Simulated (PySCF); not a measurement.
Here is a job for PySCF.
```python
from pyscf import gto, scf, dft

mol = gto.Mole()
mol.atom = '''
    H     0.00000000    0.00000000    0.36858300
    H     0.00000000    0.00000000   -0.36858300
'''
mol.basis = 'def2-svp'
mol.verbose = 4
mol.build()

mf = dft.RKS(mol)
mf.xc = 'pw91,pw91'
mf.kernel()
```

Question: What does this run give for the HOMO energy, nuclear repulsion energy, HOMO-LUMO gap, dipole moment, number of basis functions?

Answer: 
| Item | Value |
|---|---|
| HOMO energy | -10.33 eV |
| nuclear repulsion energy | 0.7179 Eh |
| HOMO-LUMO gap | 11.80 eV |
| dipole moment | 0.00 D |
| number of basis functions | 10 |
